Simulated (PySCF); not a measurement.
Calculation: TPSSh-D3(BJ)/def2-TZVP // B3LYP-D3(BJ)/def2-TZVP in PySCF.

```python
import json, numpy as np
from pyscf import gto, dft
from fastk import lowrank_exchange
atoms = """
C     -1.537631    -0.797758    -0.064893
Al     0.195289     0.097430     0.013982
N      0.298518     1.854122     0.262713
N      1.706153    -0.819589    -0.172113
H     -2.030795    -0.622368    -1.025251
H     -2.215894    -0.433601     0.711138
H     -1.446323    -1.879418     0.058770
H     -0.500832     2.455548     0.383127
H      1.145715     2.398107     0.302176
H      2.637831    -0.436133    -0.156547
H      1.747968    -1.816339    -0.313101
"""
def scf(charge, spin, dm0=None):
    mol = gto.M(atom=atoms, basis='def2-tzvp', ecp={}, charge=charge, spin=spin, verbose=4, max_memory=5040)
    mf = dft.KS(mol, xc='tpssh').density_fit(auxbasis="def2-universal-jkfit")
    mf.disp = 'd3bj'
    mf.grids.level = 3
    mf.conv_tol = 1e-8
    mf.max_cycle = 60
    mf.kernel(dm0)
    if not mf.converged:
        mf = mf.newton().run(mf.mo_coeff, mf.mo_occ).undo_soscf()
    return mf
mf = scf(0, 0)
lowrank_exchange(mf)  # same exchange matrices as the stock routine, built faster for response steps
e, occ = np.ravel(mf.mo_energy), np.ravel(mf.mo_occ)
ev = 27.211386245988
occupied, empty = np.sort(e[occ > 0]) * ev, np.sort(e[occ == 0]) * ev
print("highest occupied levels (eV):", np.round(occupied[-6:], 3))
print("lowest empty levels (eV):", np.round(empty[:6], 3))
res = dict(converged=bool(mf.converged), energy=mf.e_tot, dispersion=float(mf.get_dispersion()) if mf.do_disp() else 0.0, nlc=bool(mf.do_nlc()), nao=mf.mol.nao, cycles=mf.cycles,
           occupied=occupied[-8:].tolist(), empty=empty[:8].tolist(), dipole=mf.dip_moment().tolist(), s2=float(mf.spin_square()[0]),
           mulliken=mf.mulliken_pop(verbose=3)[1].tolist(), meta_lowdin=mf.mulliken_meta(verbose=3)[1].tolist())
mf.grids = dft.gen_grid.Grids(mf.mol).set(level=2).build()  # coarser grid for the response steps
for singlet, n in ((True, 6), (False, 3)):
    td = mf.TDA(); td.singlet = singlet; td.nstates = n; td.conv_tol = 1e-4; td.kernel(); td.analyze(verbose=3)
    res["singlets" if singlet else "triplets"] = dict(e=(td.e * ev).tolist(), converged=np.ravel(td.converged).tolist(), f=td.oscillator_strength().tolist() if singlet else None)
json.dump(res, open("result.json", "w"))
```

Output (fastk is a local helper that only speeds up exchange builds; the second block of atomic charges is the meta-Löwdin one):

```
nuclear repulsion = 157.054255314897
number of shells = 74
number of NR pGTOs = 257
number of NR cGTOs = 172
basis = def2-tzvp
ecp = {}

******** <class 'pyscf.df.df_jk.DFRKS'> ********
method = DFRKS
initial guess = minao
damping factor = 0
level_shift factor = 0
DIIS = <class 'pyscf.scf.diis.CDIIS'>
diis_start_cycle = 1
diis_space = 8
diis_damp = 0
SCF conv_tol = 1e-08
SCF conv_tol_grad = None
SCF max_cycles = 60
direct_scf = False
XC library pyscf.dft.libxc version 7.1.2
    S. Lehtola, C. Steigemann, M. J. T. Oliveira, and M. A. L. Marques,  SoftwareX 7, 1–5 (2018)
XC functionals = tpssh
    V. N. Staroverov, G. E. Scuseria, J. Tao, and J. P. Perdew,  J. Chem. Phys. 119, 12129 (2003)
radial grids:
    Treutler-Ahlrichs [JCP 102, 346 (1995); DOI:10.1063/1.469408] (M4) radial grids

becke partition: Becke, JCP 88, 2547 (1988); DOI:10.1063/1.454033
grids dens level: 3
symmetrized grids: False
small_rho_cutoff = 0
Initial guess from minao.
tot grids = 129760
******** <class 'pyscf.df.df.DF'> ********
auxbasis = def2-universal-jkfit
Calc dispersion correction with DFTD3.
Parameters: xc=tpssh, version=d3bj, atm=False
init E= -394.364103991207
  HOMO = -0.318470582715452  LUMO = -0.0578430021173231  gap/eV = 7.09204
cycle= 1 E= -394.282998805792  delta_E= 0.0811  |g|= 0.831  |ddm|= 2.36
  HOMO = -0.0893564083537086  LUMO = 0.0376795478369303  gap/eV = 3.45682
cycle= 2 E= -394.056465036073  delta_E= 0.227  |g|= 1.28  |ddm|= 1.38
  HOMO = -0.228790150263298  LUMO = 0.00164079958388655  gap/eV = 6.27035
cycle= 3 E= -394.435391736853  delta_E= -0.379  |g|= 0.108  |ddm|= 0.896
  HOMO = -0.217797967448708  LUMO = 0.00153539829110965  gap/eV = 5.96836
cycle= 4 E= -394.437787311042  delta_E= -0.0024  |g|= 0.0475  |ddm|= 0.0983
  HOMO = -0.218485833390946  LUMO = 0.00282092235127212  gap/eV = 6.02206
cycle= 5 E= -394.438351502592  delta_E= -0.000564  |g|= 0.00551  |ddm|= 0.0344
  HOMO = -0.218578613295278  LUMO = 0.00291023072657096  gap/eV = 6.02702
cycle= 6 E= -394.438358221806  delta_E= -6.72e-06  |g|= 0.00131  |ddm|= 0.00517
  HOMO = -0.218820243437106  LUMO = 0.00279048059343605  gap/eV = 6.03033
cycle= 7 E= -394.438358584464  delta_E= -3.63e-07  |g|= 0.000611  |ddm|= 0.00158
  HOMO = -0.21881569274429  LUMO = 0.00280097830328695  gap/eV = 6.03050
cycle= 8 E= -394.43835864767  delta_E= -6.32e-08  |g|= 0.000239  |ddm|= 0.000472
  HOMO = -0.218808171046808  LUMO = 0.00280557466925943  gap/eV = 6.03042
cycle= 9 E= -394.438358659847  delta_E= -1.22e-08  |g|= 2.8e-05  |ddm|= 0.000159
  HOMO = -0.218806050371381  LUMO = 0.00280636319316504  gap/eV = 6.03038
cycle= 10 E= -394.438358660008  delta_E= -1.62e-10  |g|= 1.99e-06  |ddm|= 1.73e-05
  HOMO = -0.21880637749537  LUMO = 0.00280626949726145  gap/eV = 6.03039
Extra cycle  E= -394.43835866001  delta_E= -1.36e-12  |g|= 1.84e-06  |ddm|= 3.31e-06
converged SCF energy = -394.43835866001
highest occupied levels (eV): [-10.057  -9.998  -9.454  -7.42   -6.602  -5.954]
lowest empty levels (eV): [0.076 0.781 1.305 1.437 2.39  2.792]
Calc dispersion correction with DFTD3.
Parameters: xc=tpssh, version=d3bj, atm=False
Dipole moment(X, Y, Z, Debye):  0.58612,  0.30008,  0.01994
 ** Mulliken atomic charges  **
charge of    0C =     -0.60917
charge of    1Al =      0.65789
charge of    2N =     -0.68811
charge of    3N =     -0.67972
charge of    4H =      0.13325
charge of    5H =      0.13201
charge of    6H =      0.12993
charge of    7H =      0.23362
charge of    8H =      0.22906
charge of    9H =      0.22883
charge of   10H =      0.23242
 ** Mulliken atomic charges  **
charge of    0C =     -0.65345
charge of    1Al =      0.90131
charge of    2N =     -0.75900
charge of    3N =     -0.75750
charge of    4H =      0.12092
charge of    5H =      0.11947
charge of    6H =      0.11829
charge of    7H =      0.22902
charge of    8H =      0.22592
charge of    9H =      0.22596
charge of   10H =      0.22907
tot grids = 82688

******** <class 'pyscf.tdscf.rks.TDA'> for <class 'pyscf.df.df_jk.DFRKS'> ********
nstates = 6 singlet
deg_eia_thresh = 1.000e-03
wfnsym = None
conv_tol = 0.0001
eigh lindep = 1e-12
eigh level_shift = 0
eigh max_cycle = 100

Excitation energies (eV)
[5.51241967 6.26050388 6.77204323 6.81945706 6.91434518 7.08480055]

** Singlet excitation energies and oscillator strengths **
Excited State   1:      5.51242 eV    224.92 nm  f=0.0000
Excited State   2:      6.26050 eV    198.04 nm  f=0.1118
Excited State   3:      6.77204 eV    183.08 nm  f=0.0355
Excited State   4:      6.81946 eV    181.81 nm  f=0.1042
Excited State   5:      6.91435 eV    179.31 nm  f=0.0068
Excited State   6:      7.08480 eV    175.00 nm  f=0.0243

******** <class 'pyscf.tdscf.rks.TDA'> for <class 'pyscf.df.df_jk.DFRKS'> ********
nstates = 3 triplet
deg_eia_thresh = 1.000e-03
wfnsym = None
conv_tol = 0.0001
eigh lindep = 1e-12
eigh level_shift = 0
eigh max_cycle = 100

Excitation energies (eV)
[5.27110996 5.71965424 5.80514827]

** Triplet excitation energies and oscillator strengths **
Excited State   1:      5.27111 eV    235.21 nm  f=0.0000
Excited State   2:      5.71965 eV    216.77 nm  f=0.0000
Excited State   3:      5.80515 eV    213.58 nm  f=0.0000
```

Cost: around 2.9 core-minutes (rough).
